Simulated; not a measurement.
C4H7FOSi, singlet, geometry from GFN2-xTB. Base run: CAM-B3LYP/STO-3G.

The input:
Input:
```yaml
crystal:
  periodic: [false, false, false]
  atoms:
    - {symbol: F, position_ang: [-1.00354142, 0.00100263, 1.62950894]}
    - {symbol: C, position_ang: [-1.37109201, 0.14645723, 0.29411066]}
    - {symbol: C, position_ang: [-0.73841117, 1.39040680, -0.25832650]}
    - {symbol: C, position_ang: [0.57416672, 1.45491467, -0.44343483]}
    - {symbol: Si, position_ang: [1.53568041, -0.14497187, -0.18404797]}
    - {symbol: O, position_ang: [0.43074764, -1.27250671, -0.59727436]}
    - {symbol: C, position_ang: [-0.94305773, -1.13105788, -0.43766915]}
    - {symbol: H, position_ang: [-2.46586536, 0.21025816, 0.29697588]}
    - {symbol: H, position_ang: [-1.40591909, 2.22048501, -0.45152477]}
    - {symbol: H, position_ang: [1.01436734, 2.36848077, -0.81282138]}
    - {symbol: H, position_ang: [2.57119923, -0.36096550, -1.18321599]}
    - {symbol: H, position_ang: [1.96797939, -0.27353041, 1.20627748]}
    - {symbol: H, position_ang: [-1.31210798, -1.99107561, 0.13468197]}
    - {symbol: H, position_ang: [-1.41292255, -1.13734113, -1.42916808]}
basis:
  gaussian:
    orbitals: STO-3G
hamiltonian:
  xc: cam_b3lyp
```

Variants of this job, named by their change:

| change | ΔE vs base (µEh) |
|---|---|
| base | 0.0 |
| point_charge = charge:0.5 position_ang:4.1633, -3.9898, -0.3533 | -966 |
| point_charge = charge:-1.0 position_ang:2.0332, 4.4249, 3.3237 | -787 |
| final_grid = 10, 20, 41 | 0.0 |
| fitting.mean_field = def2-universal-JKFIT | -2482 |
| lower_state_search = full | 0.0 |
| accuracy = high | -4.7 |
| lower_state_search = light | 0.0 |
| fitting.mean_field = cc-pVTZ-JKFIT | -504 |
| final_grid = 14, 28, 59 | -0.3 |
| point_charge = charge:1.0 position_ang:5.0887, 1.5097, -2.5969 | 706 |
